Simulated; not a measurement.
Reactions of CH₅ClGeO (`C[O][GeH2][Cl]`).

Gas-phase electronic energies from the program, PBE0-D4/def2-TZVP geometries. CCSD(T)/CBS adds triple-zeta CCSD(T) − MP2 to the extrapolated MP2 energy (def2 sets, frozen cores). This one scheme is used for every species. DFT in def2-TZVPP. For Ge outer-core shells are correlated without core-valence functions, which leaves a few kJ/mol of doubt a bond. Scalar relativity is left out up to krypton. Each species was taken in one conformer, which may not be the lowest.

| reaction | CCSD(T)/CBS(def2) (kJ/mol) |
| --- | --- |
| `C[O][GeH2][Cl]` + CH₃NH₂ → `C[NH][GeH2][Cl]` + CH₃OH | 6 |
| `C[O][GeH2][Cl]` + H₂ → `[Cl][GeH3]` + CH₃OH | 10 |
| `C[O][GeH2][Cl]` + `NC(O)=S` → `C[O][GeH]([NH2])[Cl]` + `OC=S` | 8 |
| `C[O][GeH2][Cl]` → `[CH3][GeH]([OH])[Cl]` | ? |

(1) Fill in the missing values. (An estimate is asked.)

Largest T1 diagnostic: 0.018, for `OC=S`.

Results:

(1) The program gave: `C[O][GeH2][Cl]` → `[CH3][GeH]([OH])[Cl]`: -111.2 kJ/mol.

Wall times of runs on species here: PBE0-D4/def2-TZVP vibrational analysis (9 runs), 0.15 s to 1.8 min each. They ran on 2 to 4 threads of various AMD EPYC, Arm Neoverse and Intel Xeon processors (where recorded). Some shared hosts; development build.
